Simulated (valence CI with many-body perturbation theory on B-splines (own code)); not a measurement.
**Basis-set convergence for Bk66+**

Calculated by configuration interaction combined with many-body perturbation theory (CI+MBPT): three valence electrons over a frozen Dirac-Fock core [Ar] 3d10, radial functions for each j: 9 s, 9 p, 8 d, 6 f, 3 g, 1 h, with the one-electron correlation potential Σ1 (screened to all orders), the two-electron term Σ2, the three-electron term Σ3, Breit, model QED; selected single and double excitations, second order for the rest, scaled by the run's own slope (own B-spline code, finite nucleus).

No measured spectrum was set against this ion. As an estimate, large intervals hold to a few tenths of a per cent, small ones and those within an open d or f shell to about a per cent.

The reference run has the lowest level (4s^2 4p1/2) J=1/2 and an ionisation energy of 5037.53 eV. Its largest variational space holds 9163 state functions.

Levels are named by their leading jj configuration (3d3/2^4 stands for four electrons in 3d with j = 3/2), which in mixed levels can hold well under half, so a name can repeat and another be missing. Letters in brackets count levels of one name in rising energy.

Changed runs:
A. basis 6 s, 6 p, 5 d, 3 f, 1 g
B. basis 5 s, 5 p, 4 d, 2 f

Excitation energies of the reference run in cm⁻¹, and shifts in cm⁻¹:

| Level | Reference | A | B |
| --- | --- | --- | --- |
| (4s 4p1/2^2) J=1/2 | 1317260 | -10 | +54 |
| (4s^2 4p3/2) J=3/2 | 3408760 | -68 | -187 |
| (4s 4p1/2 4p3/2) J=3/2 [a] | 4554250 | -239 | -797 |
| (4s 4p1/2 4p3/2) J=5/2 | 4659660 | -87 | -224 |
| (4s 4p1/2 4p3/2) J=3/2 [b] | 4796100 | -15 | +91 |
| (4s 4p1/2 4p3/2) J=1/2 | 4817310 | -17 | +112 |
| (4s^2 4d3/2) J=3/2 | 5408220 | +91 | +793 |
| (4s^2 4d5/2) J=5/2 | 6069690 | +29 | +549 |
| (4p1/2^2 4p3/2) J=3/2 | 6104740 | -98 | -185 |
| (4s 4p1/2 4d3/2) J=3/2 [a] | 6452550 | -217 | -487 |
| (4s 4p1/2 4d3/2) J=5/2 | 6553050 | -75 | +88 |
| (4s 4p1/2 4d3/2) J=1/2 | 6707270 | +39 | +745 |
| Ionisation energy (eV) | 5037.53 | -0.035 | -0.11 |

Timing: 3 timed runs behind this took 18 to 29 s of wall time each, on one thread of Arm Neoverse V2. The hosts were shared, so the times are rough.
